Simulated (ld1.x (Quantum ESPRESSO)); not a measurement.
**Scattering properties, PAW potential for neptunium (Np)**

- Element: Np
- Generator: ld1.x (Quantum ESPRESSO) 7.5
- Type: PAW
- Functional: PBE
- Relativity: scalar-relativistic
- Frozen core: [Xe] 4f14 5d10
- Valence charge: 15
- Reference configuration: 5f3.5 6s2 6p6 6d1.5 7s2 7p0
- Partial waves: 6s (bound): rcut 1.80, rcutus 1.85 bohr; 7s (bound): rcut 1.80, rcutus 1.85 bohr; 6p (bound): rcut 2.30, rcutus 2.95 bohr; 7p (bound, empty): rcut 2.30, rcutus 2.95 bohr; 6d (bound): rcut 1.85, rcutus 2.45 bohr; 6d channel at 3.7 Ry: rcut 1.85, rcutus 2.45 bohr; 5f (bound): rcut 0.95, rcutus 1.10 bohr; 5f channel at -0.1 Ry: rcut 0.95, rcutus 1.10 bohr
- Local potential: all-electron potential smoothed inside 2.65 bohr (lloc = -1)
- Core correction: Bessel-smoothed model core inside 0.60 bohr
- Augmentation charge: PSQ, inside the norm-conserving radii

The phase is arctan(r·u′/u) with u = r·R(r), unwrapped; energies in Ry, scanned from -6 to 5 Ry. A pole is an energy at which the radial function vanishes at the test radius. The pseudo phase is shifted by a multiple of π to meet the all-electron one at the reference energy, and phase errors are pseudo minus all-electron; the curves can meet again beyond the range given. Levels narrower than the energy grid can be missing from the lists of poles.

| channel | radius (bohr) | reference energy (Ry) | poles, all-electron | poles, pseudo | unbroken range about the reference energy with phases within 0.05 rad | phase error 1 Ry above the reference energy (rad) |
| --- | --- | --- | --- | --- | --- | --- |
| s | 3.19 | -0.33 | -3.75, 1.78 | -3.75, -2.04, 1.80 | -2.0 to 4.0 | +0.001 |
| p | 3.19 | -0.09 | -1.70, 3.39 | -3.16, -1.70, 3.15 | -2.9 to 0.8 | -0.066 |
| d | 3.19 | -0.20 | 0.57 | 0.56 | the whole range | -0.002 |
| f | 3.19 | -0.43 | -0.37, 3.35 | -0.37, 3.37 | the whole range | -0.000 |

The ghost test of this file was not conclusive. Its overlap operator is not positive definite in a basis up to 400 Ry (lowest eigenvalue s -168.22, p -0.20), so the file is unfit for use: the generalised eigenproblem breaks down once the basis is large enough, and its test numbers describe a broken file.

Phases in the d channel:

| E (Ry) | all-electron | pseudo |
| --- | --- | --- |
| -6.00 | 1.440 | 1.440 |
| -5.74 | 1.437 | 1.437 |
| -5.48 | 1.433 | 1.433 |
| -5.22 | 1.430 | 1.429 |
| -4.96 | 1.426 | 1.426 |
| -4.70 | 1.421 | 1.421 |
| -4.44 | 1.417 | 1.417 |
| -4.18 | 1.412 | 1.411 |
| -3.92 | 1.406 | 1.405 |
| -3.66 | 1.399 | 1.399 |
| -3.40 | 1.392 | 1.392 |
| -3.14 | 1.384 | 1.383 |
| -2.88 | 1.374 | 1.373 |
| -2.62 | 1.362 | 1.362 |
| -2.36 | 1.349 | 1.348 |
| -2.10 | 1.331 | 1.331 |
| -1.84 | 1.310 | 1.309 |
| -1.58 | 1.280 | 1.279 |
| -1.32 | 1.238 | 1.237 |
| -1.06 | 1.170 | 1.169 |
| -0.80 | 1.042 | 1.041 |
| -0.54 | 0.717 | 0.715 |
| -0.28 | -0.321 | -0.321 |
| -0.02 | -1.171 | -1.171 |
| 0.24 | -1.432 | -1.433 |
| 0.50 | -1.549 | -1.550 |
| 0.76 | -1.621 | -1.623 |
| 1.02 | -1.676 | -1.679 |
| 1.28 | -1.728 | -1.730 |
| 1.54 | -1.782 | -1.786 |
| 1.80 | -1.851 | -1.856 |
| 2.06 | -1.949 | -1.956 |
| 2.32 | -2.115 | -2.127 |
| 2.58 | -2.459 | -2.479 |
| 2.84 | -3.183 | -3.207 |
| 3.10 | -3.900 | -3.908 |
| 3.36 | -4.238 | -4.239 |
| 3.62 | -4.399 | -4.399 |
| 3.88 | -4.490 | -4.491 |
| 4.14 | -4.550 | -4.550 |
| 4.40 | -4.592 | -4.593 |
| 4.66 | -4.624 | -4.626 |
| 4.92 | -4.649 | -4.653 |

Cost: the calculation behind this took 1.9 s of wall time on one thread (processor not recorded).
